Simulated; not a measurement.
A set of 12 reactions (ligand exchange), with CCSD(T)/CBS values in kJ/mol:

```
                                                                    reaction      ΔE
         `O[SiH2]C#C[SiH2]O` + `[SiH3]CS` → `O[SiH2]SC[SiH3]` + `C#C[SiH2]O`   -21.5
              `C[SiH2]B(O)Cl` + `[SiH3][TeH]` → `C[SiH2][Te][SiH3]` + `OBCl`   -96.8
                     `[SiH3][SiH2][GeH3]` + `NCF` → `FCN[SiH2][SiH3]` + GeH₄   -11.4
                  `B[S][Al]([F])[F]` + `COCN` → `BNCOC` + `[F][Al]([F])[SH]`   -47.8
                             `S=C[SiH2]Br` + `C#CO` → `C#CO[SiH2]Br` + `C=S`   -90.5
               `C[NH][SnH]([F])[Cl]` + CH₃SH → `C[S][SnH]([F])[Cl]` + CH₃NH₂   -59.0
                                             `OBCF` + `OCF` → `OBOCF` + `CF`  -133.1
        `[SiH3][NH][GaH][SiH3]` + `OCCO` → `OCCO[SiH3]` + `[NH2][GaH][SiH3]`   -34.0
                   `C=[N][SnH2][CH3]` + `N=CO` → `[CH3][SnH2][O]C=N` + `C=N`   -27.5
 `O[SiH](O)N[SiH](F)F` + `C[SiH](F)S` → `C[SiH](F)S[SiH](O)O` + `N[SiH](F)F`    -0.6
                         `CC1=C[CH]1[SnH3]` + HCl → `[Cl][SnH3]` + `CC1=CC1`  -112.2
`[SiH3][O][Sn][O][SiH3]` + `C=C(O)F` → `C=C(F)O[SiH3]` + `[OH][Sn][O][SiH3]`    19.9
```

Isolated molecules relaxed with PBE0-D4/def2-TZVP; ΔE leaves out vibrations. CCSD(T)/CBS adds triple-zeta CCSD(T) − MP2 to the extrapolated MP2 energy (def2 sets, frozen cores). This one scheme is used for every species. Functionals use def2-TZVPP. B3LYP here is the variant with VWN-RPA as its local correlation; programs differ in this. def2 core potentials past Kr. For Br, Ga, Ge, Sn, Te outer-core shells are correlated without core-valence functions, which leaves a few kJ/mol of doubt a bond. Scalar relativity is left out up to krypton. One conformer a species, not always the lowest. Close contacts that the SMILES don't draw, and that count in the energies: H···Al 1.92 Å in `B[S][Al]([F])[F]`.

(1) Give the mean, mean absolute and largest difference (level minus CCSD(T)/CBS, kJ/mol) for: PBE-D4, r2SCAN-D4, B3LYP-D4, ωB97X-V, B2PLYP, PBE0, HF/def2-TZVPP, MP2/def2-TZVPP, CCSD/def2-TZVPP, CCSD(T)/def2-TZVPP, HF/def2-QZVPP, HF/CBS(def2), MP2/CBS(def2), CCSD/CBS(def2). (Best estimate.)

The largest T1 diagnostic in the set is 0.016, for `[OH][Sn][O][SiH3]` (customary mark 0.02).

CCSD(T)/CBS is a level of theory with its own doubt, and the functionals carry their triple-zeta basis error, so these figures describe this set and don't rank the functionals.

Answers

(1) The program gave:
```csv
level,mean,mean absolute,largest
PBE-D4,3.1,7.0,15.2
r2SCAN-D4,0.1,3.3,-7.4
B3LYP-D4,-1.5,3.2,-12.4
ωB97X-V,-0.5,2.9,-8.7
B2PLYP,-1.2,4.2,-9.9
PBE0,2.1,6.0,10.5
HF/def2-TZVPP,-5.9,12.4,-33.9
MP2/def2-TZVPP,-0.5,3.2,-8.2
CCSD/def2-TZVPP,1.0,3.7,-7.9
CCSD(T)/def2-TZVPP,1.6,2.9,6.5
HF/def2-QZVPP,-6.3,13.1,-34.9
HF/CBS(def2),-6.3,13.2,-35.0
MP2/CBS(def2),-2.1,3.3,-14.7
CCSD/CBS(def2),-0.6,2.0,-5.4
```

Wall times of runs on species here (2 to 14 atoms): PBE-D4/def2-TZVPP single point (48 runs), 0.25 to 10 s each on 2 to 4 threads, plus one NVIDIA H100 GPU for 4 of the runs; r2SCAN-D4/def2-TZVPP single point (48 runs), 0.6 to 9.5 s each on 2 to 4 threads, plus one NVIDIA H100 GPU for 4 of the runs; CCSD(T)/def2-QZVPP single point (12 runs), 0.95 s to 9.2 min each on 2 to 4 threads, plus one NVIDIA H100 GPU for 3 of the runs; PBE0-D4/def2-TZVP vibrational analysis (34 runs), 1.5 s to 4.1 min each on 2 to 4 threads, plus one NVIDIA H100 GPU for one of the runs. They ran on various AMD EPYC, Arm Neoverse and Intel Xeon processors (where recorded). Some hosts and some GPUs were shared, and the program was a development build.
